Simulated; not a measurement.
Values are calculated unless marked as measured or tabulated.
Species: the niobium ion Nb+. Configuration: [Kr] 4d4 (the NIST ground configuration).

Code: a radial shooting solver on a logarithmic mesh with Libxc functionals. Model: Dirac Kohn-Sham, PBEsol, spin-unpolarised, spherical densities, point nucleus; open shells are shared between the two j in proportion to 2j + 1.

Energy parts (Ry):
total: -7635.50177
kinetic: 7903.25890
electron-nucleus: -18425.91024
Hartree: 3120.35630
exchange-correlation: -233.20674

Orbitals (lengths in bohr, moments of r in powers of bohr; <r^-3> diverges for s and p1/2):
| orbital | occ. | eigenvalue (Ry) | <r^-3> | <1/r> | small-component weight |
|---|---|---|---|---|---|
| 1s1/2 | 2 | -1381.352 | - | 42.38 | 2.23e-02 |
| 2s1/2 | 2 | -193.5889 | - | 9.621 | 4.55e-03 |
| 2p1/2 | 2 | -177.7301 | - | 9.598 | 4.56e-03 |
| 2p3/2 | 4 | -170.6973 | 2209 | 9.161 | 4.41e-03 |
| 3s1/2 | 2 | -32.66982 | - | 3.273 | 1.20e-03 |
| 3p1/2 | 2 | -26.69997 | - | 3.171 | 1.14e-03 |
| 3p3/2 | 4 | -25.56037 | 362.4 | 3.066 | 1.11e-03 |
| 3d3/2 | 4 | -15.00905 | 52.16 | 2.871 | 9.92e-04 |
| 3d5/2 | 6 | -14.79683 | 49.84 | 2.844 | 9.81e-04 |
| 4s1/2 | 2 | -4.75701 | - | 1.176 | 2.61e-04 |
| 4p1/2 | 2 | -3.11263 | - | 1.051 | 2.15e-04 |
| 4p3/2 | 4 | -2.95827 | 49.14 | 1.020 | 2.06e-04 |
| 4d3/2 | 1.6 | -0.69136 | 3.142 | 0.6619 | 9.39e-05 |
| 4d5/2 | 2.4 | -0.67904 | 2.970 | 0.6543 | 9.20e-05 |

The highest occupied level is 4d5/2 at -9.239 eV. Summed over all electrons, <r^2> = 39.86 bohr^2, which gives a Langevin (diamagnetic) susceptibility term of -31.6 x 10^-6 cm^3/mol. For comparison, the ionisation energy in NIST's Atomic Spectra Database is 14.320 eV (semi-empirical). In exact Kohn-Sham theory the highest level is minus the ionisation energy, but local and semilocal functionals leave it too shallow, through self-interaction and a potential that decays too fast; potentials with the right tail come closer.

Beside tabulated values, note that spin-unpolarised runs miss the spin-polarisation part of the exchange energy of open shells.

Time and hardware: the calculation behind this took 0.17 s (wall time) on one thread (processor not recorded).
